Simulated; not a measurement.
The numbers below are computed, except where a source is named.
Pr9+, configuration [Ar] 3d10 4s2 4p5 4d10 5s2 5p3 (not the ground configuration).

Level of theory: scalar-relativistic Kohn-Sham, PBE, spin-polarised, spherical densities, finite nucleus; open shells are filled with parallel spins first (spin-orbit coupling, left out, can overturn this in heavy ions); Fermi nuclear charge, rms radius 4.8919 fm (a radial shooting solver on a logarithmic mesh with Libxc functionals).

Energy parts (Ry):
part                       energy
total                 -18416.1197
kinetic                19561.6920
electron-nucleus      -44092.3420
Hartree                 6533.9658
exchange-correlation    -419.4354

Orbitals (lengths in bohr, moments of r in powers of bohr):
| orbital | occ. | eigenvalue (Ry) | <1/r> |
|---|---|---|---|
| 1s up | 1 | -3085.487 | 64.68 |
| 1s down | 1 | -3085.429 | 64.68 |
| 2s up | 1 | -506.6714 | 14.93 |
| 2s down | 1 | -506.6397 | 14.93 |
| 2p up | 3 | -454.6789 | 14.11 |
| 2p down | 3 | -454.6274 | 14.11 |
| 3s up | 1 | -119.0006 | 5.433 |
| 3s down | 1 | -118.9522 | 5.433 |
| 3p up | 3 | -102.5278 | 5.140 |
| 3p down | 3 | -102.4723 | 5.140 |
| 3d up | 5 | -79.38972 | 4.876 |
| 3d down | 5 | -79.33523 | 4.876 |
| 4s up | 1 | -32.90288 | 2.310 |
| 4s down | 1 | -32.74261 | 2.308 |
| 4p up | 3 | -27.40755 | 2.143 |
| 4p down | 2 | -27.24881 | 2.142 |
| 4d up | 5 | -19.51556 | 1.906 |
| 4d down | 5 | -19.35559 | 1.908 |
| 5s up | 1 | -12.12525 | 1.043 |
| 5s down | 1 | -11.80847 | 1.048 |
| 5p up | 3 | -10.37650 | 0.9540 |
| 5p down | 0 | -10.05576 | 0.9529 |

The highest occupied level is 5p up at -141.18 eV. The spin density at the nucleus is -4.710 e/bohr^3 (1s -4.606, 2s 1.114, 3s 1.361, 4s 1.657, 5s -4.235). The density falls to 0.001 e/bohr^3 at r = 2.71 bohr.

Cost: the run behind this took 0.16 s (wall time) on one thread (processor not recorded).
